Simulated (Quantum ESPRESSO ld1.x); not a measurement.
Species: Po XLVII. Configuration: [Kr] 4d2. Calculated with ld1.x of Quantum ESPRESSO 7.5: Dirac Kohn-Sham, BLYP, spin-unpolarised, spherical densities, point nucleus; open shells are shared between the two j in proportion to 2j + 1.

Unscreened Slater integrals over Kohn-Sham orbitals (hartree). Large and small components are both included. Empty in this configuration: 5p1/2, 5p3/2, 5s1/2.

| integral | value |
|---|---|
| F0(5p3/2,5p3/2) | 1.4532 |
| F2(5p3/2,5p3/2) | 0.76331 |
| F0(5p3/2,5p1/2) | 1.4911 |
| G2(5p3/2,5p1/2) | 0.75608 |
| F0(5p3/2,5s1/2) | 1.4933 |
| G1(5p3/2,5s1/2) | 0.98605 |
| F0(5p3/2,4d5/2) | 1.7452 |
| F2(5p3/2,4d5/2) | 0.63366 |
| G1(5p3/2,4d5/2) | 0.17479 |
| G3(5p3/2,4d5/2) | 0.18052 |
| F0(5p3/2,4d3/2) | 1.7528 |
| F2(5p3/2,4d3/2) | 0.62646 |
| G1(5p3/2,4d3/2) | 0.17408 |
| G3(5p3/2,4d3/2) | 0.17805 |
| F0(5p1/2,5p1/2) | 1.5344 |
| F0(5p1/2,5s1/2) | 1.5367 |
| G1(5p1/2,5s1/2) | 1.0402 |
| F0(5p1/2,4d5/2) | 1.8199 |
| G3(5p1/2,4d5/2) | 0.20326 |
| F0(5p1/2,4d3/2) | 1.8284 |
| G1(5p1/2,4d3/2) | 0.19307 |
| F0(5s1/2,5s1/2) | 1.5395 |
| F0(5s1/2,4d5/2) | 1.8218 |
| G2(5s1/2,4d5/2) | 0.20809 |
| F0(5s1/2,4d3/2) | 1.8299 |
| G2(5s1/2,4d3/2) | 0.20278 |
| F0(4d5/2,4d5/2) | 2.5658 |
| F2(4d5/2,4d5/2) | 1.3030 |
| F4(4d5/2,4d5/2) | 0.88876 |
| F0(4d5/2,4d3/2) | 2.5900 |
| F2(4d5/2,4d3/2) | 1.3124 |
| G2(4d5/2,4d3/2) | 1.3033 |
| G4(4d5/2,4d3/2) | 0.88939 |
| F0(4d3/2,4d3/2) | 2.6153 |
| F2(4d3/2,4d3/2) | 1.3239 |

Run time: the calculation behind this took 1.5 s on one thread (processor not recorded).
